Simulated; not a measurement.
## Nudged elastic band run: CHBrOSi

The input (input.yaml):

```yaml
crystal:
  periodic: [false, false, false]
  atoms:
    - { symbol: O, position_ang: [0.888756, 0.737489, 0.833676] }
    - { symbol: C, position_ang: [0.439641, 0.024568, -0.110751] }
    - { symbol: Si, position_ang: [-0.01205, -1.023807, -1.420946] }
    - { symbol: Br, position_ang: [-1.896156, -1.402327, -0.077315] }
    - { symbol: H, position_ang: [0.579809, 1.664077, 0.775326] }
basis:
  gaussian: { orbitals: def2-SVP }
hamiltonian:
  xc: pbe0
  dispersion: d4
neb:
  order_check: false
  images: 5
  f_tol: 0.05
  max_iterations: 60
  initial_path: linear
  final_atoms:
    - { symbol: O, position_ang: [0.51345387, 1.27572167, 0.37281132] }
    - { symbol: C, position_ang: [0.32137335, 0.19400229, -0.25544034] }
    - { symbol: Si, position_ang: [0.11541053, -1.20612683, -1.26367895] }
    - { symbol: Br, position_ang: [-1.90440217, -1.39178346, -0.08748083] }
    - { symbol: H, position_ang: [0.95416442, 1.12818633, 1.23377881] }
```

Run as:

```bash
$ dft run input.yaml --threads 1 --pin off --max-ram 2048MiB --backend cpu --events-out ev --progress --plain --runs-dir out
```

Output, in part (warnings, iteration lines, the closing report on the highest movable image, with atoms numbered from 0):

```
NEB end point (image 0): max|allowed force component| = 5.993e-3 eV/Å (the criterion of neb.relax_end_points is 1.000e-2)
NEB end point (image 6): max|allowed force component| = 4.184e-3 eV/Å (the criterion of neb.relax_end_points is 1.000e-2)
NEB iter   1: max|band force component| = 8.625e1 eV/Å  barrier→ = 14.0308 eV  barrier← = 14.0308 eV  Δτ_max = 0.1985 Å  (204 SCF iters)
NEB iter   2: max|band force component| = 1.019e1 eV/Å  barrier→ = 1.8482 eV  barrier← = 1.8482 eV  Δτ_max = 0.1015 Å  (178 SCF iters)
NEB iter   3: max|band force component| = 6.173e0 eV/Å  barrier→ = 1.5173 eV  barrier← = 1.5173 eV  Δτ_max = 0.0969 Å  (163 SCF iters)
NEB iter   4: max|band force component| = 1.927e0 eV/Å  barrier→ = 1.1885 eV  barrier← = 1.1885 eV  Δτ_max = 0.1971 Å  (165 SCF iters)
NEB iter   5: max|band force component| = 2.887e0 eV/Å  barrier→ = 1.1382 eV  barrier← = 1.1382 eV  Δτ_max = 0.1011 Å  (161 SCF iters)
NEB iter   6: max|band force component| = 1.432e0 eV/Å  barrier→ = 1.1084 eV  barrier← = 1.1084 eV  Δτ_max = 0.1852 Å  (161 SCF iters)
NEB iter   7: max|band force component| = 2.694e0 eV/Å  barrier→ = 1.0015 eV  barrier← = 1.0015 eV  Δτ_max = 0.0930 Å  (162 SCF iters)
NEB iter   8: max|band force component| = 2.657e0 eV/Å  barrier→ = 0.8442 eV  barrier← = 0.8441 eV  Δτ_max = 0.0880 Å  (154 SCF iters)
NEB iter   9: max|band force component| = 1.525e0 eV/Å  barrier→ = 0.7004 eV  barrier← = 0.7004 eV  Δτ_max = 0.1860 Å  (156 SCF iters)
NEB iter  10: max|band force component| = 7.281e-1 eV/Å  barrier→ = 0.4742 eV  barrier← = 0.4742 eV  Δτ_max = 0.1875 Å  (163 SCF iters)
NEB iter  11: max|band force component| = 1.321e0 eV/Å  barrier→ = 0.4311 eV  barrier← = 0.4311 eV  Δτ_max = 0.1009 Å  (160 SCF iters)
NEB iter  12: max|band force component| = 5.175e-1 eV/Å  barrier→ = 0.4263 eV  barrier← = 0.4263 eV  Δτ_max = 0.0738 Å  (151 SCF iters)
NEB iter  13: max|band force component| = 4.087e-1 eV/Å  barrier→ = 0.4313 eV  barrier← = 0.4313 eV  CI = image 3  Δτ_max = 0.1872 Å  (153 SCF iters)
NEB iter  14: max|band force component| = 1.968e0 eV/Å  barrier→ = 0.4864 eV  barrier← = 0.4864 eV  CI = image 1  Δτ_max = 0.0997 Å  (150 SCF iters)
NEB iter  15: max|band force component| = 1.756e0 eV/Å  barrier→ = 0.4122 eV  barrier← = 0.4122 eV  CI = image 3  Δτ_max = 0.1909 Å  (153 SCF iters)
NEB iter  16: max|band force component| = 1.127e0 eV/Å  barrier→ = 0.4283 eV  barrier← = 0.4283 eV  CI = image 3  Δτ_max = 0.2000 Å  (157 SCF iters)
NEB iter  17: max|band force component| = 1.294e0 eV/Å  barrier→ = 0.4277 eV  barrier← = 0.4277 eV  CI = image 3  Δτ_max = 0.1000 Å  (146 SCF iters)
NEB iter  18: max|band force component| = 5.476e-1 eV/Å  barrier→ = 0.4272 eV  barrier← = 0.4272 eV  CI = image 3  Δτ_max = 0.1140 Å  (140 SCF iters)
NEB iter  19: max|band force component| = 1.520e-1 eV/Å  barrier→ = 0.4271 eV  barrier← = 0.4271 eV  CI = image 3  Δτ_max = 0.0501 Å  (136 SCF iters)
NEB iter  20: max|band force component| = 2.794e-1 eV/Å  barrier→ = 0.4270 eV  barrier← = 0.4270 eV  CI = image 3  Δτ_max = 0.0250 Å  (131 SCF iters)
NEB iter  21: max|band force component| = 9.617e-2 eV/Å  barrier→ = 0.4270 eV  barrier← = 0.4270 eV  CI = image 3  Δτ_max = 0.0065 Å  (123 SCF iters)
NEB iter  22: max|band force component| = 4.938e-2 eV/Å  barrier→ = 0.4270 eV  barrier← = 0.4270 eV  CI = image 3  Δτ_max = 0.0000 Å  (262 SCF iters)
Total energy: -80993.36481551 eV, -2976.4512576957 hartree
Atom 0 at     0.697599     1.008611     0.271375 Å, force    -0.001284    -0.001114     0.000106 eV/Å
Atom 1 at     0.234361    -0.108070    -0.269164 Å, force     0.001308     0.000149    -0.000902 eV/Å
Atom 2 at     0.419627    -1.383511    -1.441397 Å, force    -0.000373     0.000689     0.000846 eV/Å
Atom 3 at    -1.474829    -0.846854     0.462715 Å, force    -0.000140    -0.000167    -0.000025 eV/Å
Atom 4 at     0.123242     1.329824     0.976461 Å, force     0.000489     0.000443    -0.000025 eV/Å
Dipole moment:    -0.063221     0.236366     0.239678 e Å
```

It converged. Another band between the same ends (5 images) ends at a top of the same energy, where a vibrational analysis finds 1 clearly imaginary mode.

Final band:

```json
{"image": "0", "path coordinate (Å)": "0.00", "energy (eV)": "0.00"}
{"image": "1", "path coordinate (Å)": "0.48", "energy (eV)": "0.06"}
{"image": "2", "path coordinate (Å)": "0.96", "energy (eV)": "0.27"}
{"image": "3", "path coordinate (Å)": "1.44", "energy (eV)": "0.43"}
{"image": "4", "path coordinate (Å)": "1.91", "energy (eV)": "0.27"}
{"image": "5", "path coordinate (Å)": "2.39", "energy (eV)": "0.06"}
{"image": "6", "path coordinate (Å)": "2.87", "energy (eV)": "0.00"}
```

The run took 5.2 min on 1 CPU thread of a shared host.
